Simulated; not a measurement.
PBE against PBE0 for FH5O2Si2 (SMILES O[Si](O)(F)[SiH3]), multiplicity 1. Each level is taken at its own relaxed geometries (where no basis is named, def2-TZVP; DFT functionals carry a dispersion term only where D3 is named).

The structure compared is the lowest at PBE0 among those that both levels reach and that pass the checks made (modes over 15 cm⁻¹, clear bonding, no singlet with degenerate open orbitals and, where defined, T1 under 0.022 for singlets or 0.03 for open shells and <S²> within 0.1 of the pure value). Its geometry at PBE0:

```xyz
10

O     -0.9924    -0.9929     1.3728
Si    -0.6855    -0.1894    -0.0060
O     -1.5041     1.2272     0.0517
F     -1.2427    -0.9949    -1.2742
Si     1.6279     0.0163    -0.2354
H     -1.8751    -0.9373     1.7454
H     -1.7129     1.6621    -0.7766
H      1.9305     0.7466    -1.4963
H      2.2697    -1.3228    -0.2896
H      2.1846     0.7851     0.9079
```
Charge 0, spin multiplicity 1.

| quantity | PBE | PBE0 | PBE − PBE0 |
|---|---|---|---|
| O[Si](O)(F)[SiH3] (C1) above O[Si](O)(F)[SiH3] (C1) [another conformation, H–O–Si–O torsions 56/59° against 37/157°] (kcal/mol) | 0.6 | 0.7 | 0.0 |
| Cs saddle (mode on H atoms) above the C1 minimum (kcal/mol) | 2.9 | 3.1 | -0.2 |
| lost O–H, Si–H, Si–H; formed O–H, O–H, Si–H (bonds: 1 F–Si, 3 H–O, 2 H–Si, 2 O–Si, 1 Si–Si) (C1) above O[Si](O)(F)[SiH3] (C1) (kcal/mol) | 54.4 | 59.3 | -4.9 |
| mean F–Si bond (Å) | 1.623 | 1.602 | +0.021 |
| mean O–H bond (Å) | 0.971 | 0.959 | +0.012 |
| mean O–Si bond (Å) | 1.650 | 1.631 | +0.019 |
| mean Si–H bond (Å) | 1.496 | 1.487 | +0.009 |
| mean Si–Si bond (Å) | 2.343 | 2.334 | +0.009 |
| highest mode (cm⁻¹) | 3760 | 3923 | -163 |
| harmonic zero-point energy (kcal/mol) | 34.32 | 35.58 | -1.25 |

Energy differences are electronic, without zero-point terms. The ab initio and DFT runs are restricted. Only some starts were tried; other isomers or loose complexes may lie lower. Modes are matched by rank, not by symmetry. 

PBE0 is itself an approximate functional, so these are differences between two approximations. Differences are taken before rounding.
Bonds are judged by distance (1.2 times the sum of covalent radii, 1.32 for bridging hydrogen, 1.5 where pieces are held stiffly; atoms across a flat four-ring of two O, N, S or halogen bridges, and doubly bridged s-block atoms, are not joined).
